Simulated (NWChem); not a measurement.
```tsv
	SMILES	formula	geometry optimised at
A	S[Te]O	H2TeSO	PBE0/def2-SVP
B	[GeH3][Be][I]	BeGeH3I	PBE0/def2-SVP
C	[PH2][InH][PH2]	InP2H5	PBE0/def2-SVP
D	CB(F)[SeH]	CH4BFSe	PBE0/def2-SVP
```

Task: Rank by dipole moment, lowest first, as NWChem gives it at PBE0/def2-SVP; def2 core potentials past Kr. Flexible species stand in one conformer each, which need not be the lowest.

Result: B (0.25 D), A (0.83 D), C (1.56 D), D (1.90 D)
